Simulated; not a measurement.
Pd III, configuration [Kr] 4d8. All-electron calculation, Dirac Kohn-Sham, PBE, spin-unpolarised, spherical densities, finite nucleus; open shells are shared between the two j in proportion to 2j + 1; Fermi nuclear charge, rms radius 4.5318 fm. Program: a radial shooting solver on a logarithmic mesh with Libxc functionals.

Normalised radial functions P(r) = r R(r) (large component), r in bohr:

r          3d5/2    4s1/2
0.001677  0.0000   0.0694
0.002237  0.0000   0.0885
0.003007  0.0001   0.1126
0.004011  0.0002   0.1404
0.00535   0.0004   0.1720
0.007135  0.0009   0.2054
0.009517  0.0020   0.2366
0.01279   0.0045   0.2588
0.01707   0.0100   0.2595
0.02276   0.0217   0.2245
0.03036   0.0458   0.1386
0.04049   0.0937  -0.0056
0.05444   0.1867  -0.1982
0.0726    0.3450  -0.3717
0.09684   0.5936  -0.4316
0.1292    0.9334  -0.2756
0.1723    1.3133   0.1051
0.2316    1.6194   0.5364
0.3089    1.6792   0.6483
0.412     1.4254   0.2283
0.5495    0.9494  -0.5372
0.7329    0.4708  -1.1207
0.9775    0.1619  -1.1388
1.314     0.0334  -0.7131
1.753     0.0040  -0.2910
2.338     0.0002  -0.0734
3.118     0.0000  -0.0103
4.159     0.0000  -0.0007
5.592     0.0000  0.0000
7.458     0.0000  0.0000
9.947     0.0000  0.0000

3d5/2: eigenvalue -348.52 eV, 0 radial nodes, <r> = 0.359 bohr, 90 % of the charge inside 0.569 bohr. 4s1/2: eigenvalue -110.42 eV, 3 radial nodes at r = 0.0401, 0.161, 0.452 bohr, <r> = 0.942 bohr, 90 % of the charge inside 1.37 bohr.

Time and hardware: the run behind this needed 0.15 s of wall time on one thread (processor not recorded).
